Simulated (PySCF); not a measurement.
Isomers of C7H10OSi, from PBE0-D3(BJ)/def2-SVP geometry optimisation, gas phase (PySCF 2.14.0). One conformer each, no zero-point energy, no frequencies.

**Question.** Which is lowest in electronic energy at this level?
A. `[CH:1]#[C:2][C@@H:3]1[CH:4]=[CH:5][CH2:6][Si@@H:7]1[O:8][CH3:9]` with C6–Si7–O8–C9 176°, C2–C3–C4–C5 -135°, C4–C5–C6–Si7 10°, C5–C6–Si7–O8 104°, C2–C3–Si7–C6 138°: A = 1685, B = 1407, C = 862.3 MHz, dipole 0.79 D
B. `[CH:1]#[C:2][C:3]1=[CH:4][C@@H:5]([CH3:6])[Si@@H:7]([OH:8])[CH2:9]1` with C5–Si7–O8–H -79°, C3–C4–C5–C6 -134°, C4–C5–Si7–O8 -100°, C5–Si7–C9–C3 -13°, C2–C3–C9–Si7 -171°: A = 2368, B = 938.0, C = 757.7 MHz, dipole 1.87 D
C. `[cH:1]1[cH:2][o:3][c:4]([C@@H:5]2[CH2:6][CH2:7][SiH2:8]2)[cH:9]1` with O3–C4–C5–C6 52°, C4–C5–C6–C7 -150°, C5–C6–C7–Si8 23°, C6–C7–Si8–C5 -19°, C4–C5–Si8–C7 140°: A = 3627, B = 803.7, C = 797.9 MHz, dipole 0.63 D
D. `[CH3:1][SiH2:2][O:3][c:4]1[cH:5][cH:6][cH:7][cH:8][cH:9]1` with C1–Si2–O3–C4 -178°, Si2–O3–C4–C5 178°: A = 4368, B = 699.4, C = 609.6 MHz, dipole 1.09 D
E. `[SiH3:1][O:2][CH2:3][c:4]1[cH:5][cH:6][cH:7][cH:8][cH:9]1` with Si1–O2–C3–C4 -65°, O2–C3–C4–C5 -44°: A = 2921, B = 802.0, C = 757.9 MHz, dipole 1.11 D
F. `[CH:1]#[C:2][SiH2:3][O:4]/[CH:5]=[CH:6]/[CH2:7][CH:8]=[CH2:9]` with C2–Si3–O4–C5 65°, Si3–O4–C5–C6 -4°, C5–C6–C7–C8 -116°, C6–C7–C8–C9 -119°: A = 2227, B = 605.3, C = 531.8 MHz, dipole 0.99 D

**Answer.** D. That is `c1ccc(cc1)O[SiH2]C`, 15.7 kcal/mol below the next.

| SMILES | mapped SMILES | E (Eh) | relative (kcal/mol) | relative (kJ/mol) | dipole (D) |
| --- | --- | --- | --- | --- | --- |
| C[SiH2]Oc1ccccc1 | [CH3:1][SiH2:2][O:3][c:4]1[cH:5][cH:6][cH:7][cH:8][cH:9]1 | -636.66775 | 0.0 | 0.0 | 1.09 |
| [SiH3]OCc1ccccc1 | [SiH3:1][O:2][CH2:3][c:4]1[cH:5][cH:6][cH:7][cH:8][cH:9]1 | -636.64269 | 15.7 | 65.8 | 1.11 |
| c1coc([C@@H]2CC[SiH2]2)c1 | [cH:1]1[cH:2][o:3][c:4]([C@@H:5]2[CH2:6][CH2:7][SiH2:8]2)[cH:9]1 | -636.58968 | 49.0 | 205.0 | 0.63 |
| C#CC1=C[C@@H](C)[Si@@H](O)C1 | [CH:1]#[C:2][C:3]1=[CH:4][C@@H:5]([CH3:6])[Si@@H:7]([OH:8])[CH2:9]1 | -636.58917 | 49.3 | 206.3 | 1.87 |
| C#C[C@@H]1C=CC[Si@@H]1OC | [CH:1]#[C:2][C@@H:3]1[CH:4]=[CH:5][CH2:6][Si@@H:7]1[O:8][CH3:9] | -636.56501 | 64.5 | 269.7 | 0.79 |
| C#C[SiH2]O/C=C/CC=C | [CH:1]#[C:2][SiH2:3][O:4]/[CH:5]=[CH:6]/[CH2:7][CH:8]=[CH2:9] | -636.52937 | 86.8 | 363.3 | 0.99 |

As drawn, the lowest has an aromatic ring, which the highest lacks; the highest has a C≡C bond and a C=C bond outside aromatic rings, which the lowest lacks.

Timing: 6 timed runs behind this (PBE0-D3(BJ)/def2-SVP geometry optimisation; inputs of 19 atoms) took 4.8 to 12 min of wall time each (median 7.3 min), on one thread of various AMD EPYC, Arm Neoverse and Intel Xeon processors. The hosts were shared with other jobs.
